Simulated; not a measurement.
Reactions of `CC=N[SiH3]`.

Gas-phase electronic energies from the program, PBE0-D4/def2-TZVP geometries. CCSD(T)/CBS is the MP2 limit (def2-TZVPP, def2-QZVPP) plus CCSD(T) − MP2 in def2-TZVPP, frozen cores. This one scheme is used for every species. Double bonds are as drawn, so ΔE can hold a change between cis and trans. def2 core potentials past Kr. For Te outer-core shells are correlated without core-valence functions, which leaves a few kJ/mol of doubt a bond. Each species was taken in one conformer, which may not be the lowest.

| reaction | MP2/CBS(def2) (eV) | CCSD/CBS(def2) (eV) | HF/CBS(def2) (eV) | CCSD(T)/CBS(def2) (eV) |
| --- | --- | --- | --- | --- |
| `C/C=N\[SiH3]` + NH₃ → `N/C=N/[SiH3]` + CH₄ | -0.51 | -0.45 | -0.56 | -0.46 |
| `C/C=N\[SiH3]` + `CC[TeH]` → `CC[Te][SiH3]` + `CC=N` | -0.36 | -0.31 | -0.18 | -0.33 |
| `C/C=N\[SiH3]` + `C=C[Si](N)(O)F` → `C=C[Si](N)(F)O[SiH3]` + `CC=N` | -0.74 | -0.80 | -0.92 | -0.77 |
| `C/C=N\[SiH3]` + `N=C(O)F` → `N=C(F)O[SiH3]` + `CC=N` | -0.34 | -0.38 | -0.42 | -0.37 |
| `C/C=N\[SiH3]` + `C[SiH2][SiH](N)O` → `N[SiH](O)[SiH2][SiH3]` + `C/C=N/C` | 0.86 | 0.77 | 0.87 | 0.76 |
| `C/C=N\[SiH3]` + `FC1C[SiH2]1` → `FC1([SiH3])C[SiH2]1` + `CC=N` | 0.34 | 0.33 | 0.50 | 0.31 |
| `C/C=N\[SiH3]` + `C=C1C[SiH2]1` → `C=C1C[SiH]1[SiH3]` + `CC=N` | 0.26 | 0.21 | 0.39 | 0.19 |
| `C/C=N\[SiH3]` + `[OH][AlH2]` → `[AlH2][O]/C=N\[SiH3]` + CH₄ | -0.17 | -0.17 | -0.28 | -0.18 |
| `C/C=N\[SiH3]` + `CCB(O)O` → `CCB(O)O[SiH3]` + `CC=N` | -0.58 | -0.63 | -0.71 | -0.61 |

Largest T1 diagnostic: 0.015, for `[AlH2][O]/C=N\[SiH3]`.

Wall times of runs on species here (4 to 15 atoms): PBE0-D4/def2-TZVPP single point (22 runs), 0.25 to 22 s each on 2 to 4 threads, plus one NVIDIA H100 GPU for 3 of the runs; PBE0-D4/def2-TZVP vibrational analysis (17 runs), 1.7 s to 5.2 min each on 2 to 4 threads. They ran on various AMD EPYC, Arm Neoverse and Intel Xeon processors (where recorded). Some hosts and some GPUs were shared with other jobs. The program was a development build.
